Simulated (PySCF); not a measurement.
Compound: C2H11GeNSi.
Structure used (PBE0-D3(BJ)/def2-SVP), in Å, numbered top down from 1:
```
atom  x, y, z in Å
C1    -2.121    0.190    0.686
C2    -1.062   -0.153   -0.353
N3    -0.280    0.972   -0.821
Si4    1.098    1.645   -0.012
Ge5    2.596   -0.105    0.600
H6    -2.681   -0.706    0.996
H7    -1.664    0.634    1.585
H8    -2.844    0.919    0.286
H9    -0.370   -0.905    0.067
H10   -1.537   -0.648   -1.218
H11   -0.787    1.585   -1.451
H12    1.756    2.584   -0.972
H13    0.814    2.436    1.238
H14    2.919   -1.011   -0.605
H15    3.919    0.484    1.128
H16    2.014   -0.998    1.715
```

Computed, not measured: PySCF, TDDFT PBE0/def2-SVPD, vertical, gas phase, core orbitals frozen in the response. The PBE0/def2-SVPD calculation is non-relativistic and has no spin–orbit coupling, an omission that weighs most on germanium.

Kohn–Sham orbitals with the atoms that hold most of them (Löwdin shares over 4%, at most four atoms; ? is withheld):

```csv
orbital,ε (eV),atoms
HOMO-3,-9.39,"Ge5 42%, H15 32%, H14 13%, H16 5%"
HOMO-2,-9.16,"Ge5 29%, H16 19%, Si4 14%, H14 14%"
HOMO-1,-8.19,?
HOMO,-6.76,"N3 51%, Si4 12%, C2 8%, H13 7%"
LUMO,?,?
LUMO+1,0.26,"Ge5 37%, Si4 12%, H16 10%, H14 9%"
LUMO+2,0.73,"Ge5 30%, Si4 26%, H13 12%, H14 10%"
```

**Question.** Give the leading atoms of the LUMO.

**Answer.** Si4 (bonded to Ge, N and 2 H) 27%; Ge5 (bonded to Si and 3 H) 16%; H12 (bonded to Si) 9%; H11 (bonded to N) 8%. By element: silicon 27%, hydrogen 17% or more, germanium 16%.

**Question.** Which atoms hold the HOMO-1, and with what shares?

**Answer.** Ge5 (bonded to Si and 3 H) 30%; Si4 (bonded to Ge, N and 2 H) 29%; N3 (bonded to C, Si and H) 11%; H12 (bonded to Si) 7%.

**Question.** What is the LUMO energy, and the HOMO–LUMO gap?

**Answer.** ε(LUMO) = 0.07 eV; the gap is 6.83 eV (0.2509 hartree).

**Question.** The HOMO–LUMO gap is 6.83 eV. Where does the response calculation put the lowest singlet, and from which orbitals?

**Answer.** S1 is at 5.49 eV (f = 0.0031), 1.34 eV below the gap, made of HOMO→LUMO (97%). 

**Question.** Give energy, strength and leading configuration of S1, S2 and S7, and follow the Löwdin shares of the leading atoms from the occupied to the empty orbital.

**Answer.** 
- S1 (5.49 eV, f 0.0031), HOMO→LUMO (97%): N3 51% → at most 9%, Si4 12% → 27%, Ge5 at most 8% → 16%
- S2 (5.99 eV, f 0.043), HOMO→LUMO+1 (95%): N3 51% → at most 9%, Si4 12% → 12%, Ge5 at most 8% → 37%
- S7 (7.10 eV, f 0.048), HOMO-1→LUMO (73%): Ge5 30% → 16%, Si4 29% → 27%

One conformer stands for the species.

Without π bonds the low states are Rydberg-like; a valence basis with one diffuse set may place them up to an eV too high.

The TDDFT PBE0/def2-SVPD run behind this (16 atoms in its input) took 75 s on one thread of Arm Neoverse V2, with a peak memory of 0.99 GiB. The host was shared with other jobs, which can slow a run.
